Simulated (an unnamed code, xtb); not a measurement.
Two structures of CH2AuBrMgSi

We compare a, a singlet given by its coordinates, with b, `C=[Si]([Au])[Mg][Br]`, a singlet. Both are isolated molecules in the gas phase, relaxed with BLYP-D3(BJ)/def2-SVP.

a (Å):

| atom | x (Å) | y (Å) | z (Å) |
| --- | --- | --- | --- |
| C | -0.7241 | -0.8904 | 0.2943 |
| Au | -3.3168 | 1.2536 | 0.2831 |
| Br | -0.0874 | 2.6958 | 2.8497 |
| Mg | -0.5183 | 0.8138 | 1.4585 |
| Si | -2.2913 | -0.7278 | -0.4162 |
| H | -0.0813 | -1.7639 | 0.0848 |
| H | -3.1392 | -1.5390 | -1.3592 |

Close contacts (Å): C1–Mg4 2.07, C1–Si5 1.73, Au2–Mg4 3.07, Au2–Si5 2.34, Br3–Mg4 2.38, C1–H6 1.10, Si5–H7 1.51.

b (Å):

```xyz
7

C    -1.1718   -1.5663    1.2323
Au   -1.2785   -0.9618   -2.2234
Br   -2.2752    4.4462    0.5987
Mg   -1.8501    2.1285    0.3627
Si   -1.3963   -0.3410    0.0136
H    -1.2236   -1.2943    2.3006
H    -0.9758   -2.6287    1.0213
```

Estimate which is lower in electronic energy at CCSD(T)/def2-SVP + ΔMP2/def2-TZVPP, and by roughly how much.

The CCSD(T)/def2-SVP + ΔMP2/def2-TZVPP calculation puts structure b lower, by 16.2 kJ/mol.

The same difference at several levels:

| level | geometry | E(b) − E(a) (kJ/mol) | departure from the last row (kJ/mol) | job, with rough time for the two |
| --- | --- | --- | --- | --- |
| BLYP-D3(BJ)/def2-SVP | BLYP-D3(BJ)/def2-SVP | −24.0 | −7.9 | optimisation, 74 s |
| HF/def2-SVP | BLYP-D3(BJ)/def2-SVP | −33.5 | −17.3 | part of the CCSD(T) run |
| MP2/def2-SVP | BLYP-D3(BJ)/def2-SVP | −10.3 | +5.8 | part of the CCSD(T) run |
| CCSD(T)/def2-SVP | BLYP-D3(BJ)/def2-SVP | −20.7 | −4.5 | single point |
| CCSD(T)/def2-SVP + ΔMP2/def2-TZVPP | BLYP-D3(BJ)/def2-SVP | −16.2 |  | single point, 2 min |

None of the levels shown reverses the order. The largest departure from CCSD(T)/def2-SVP + ΔMP2/def2-TZVPP is that of HF/def2-SVP, 17.3 kJ/mol. Levels run at GFN2-xTB geometries aren't shown. The last row adds to CCSD(T) the change of the MP2 difference between the two basis sets, here +4.5 kJ/mol.

With harmonic frequencies from BLYP-D3(BJ)/def2-SVP (ideal gas, rigid rotor, one conformer each, 298.15 K, 1 atm): on the last row, ΔE + ΔZPE = −7.8 kJ/mol. A mode under 50 cm⁻¹ makes harmonic enthalpies and free energies unreliable, so none is given.

The correlated steps freeze 16 core orbitals; the filled d shell of Br is correlated; the last core shell of Au and Mg is correlated, in a basis made for valence electrons. Atoms past krypton carry core potentials in the def2 sets and no spin–orbit term is included. Codes used: unnamed code; the last row on 2 threads of Arm Neoverse V1 on a shared host.
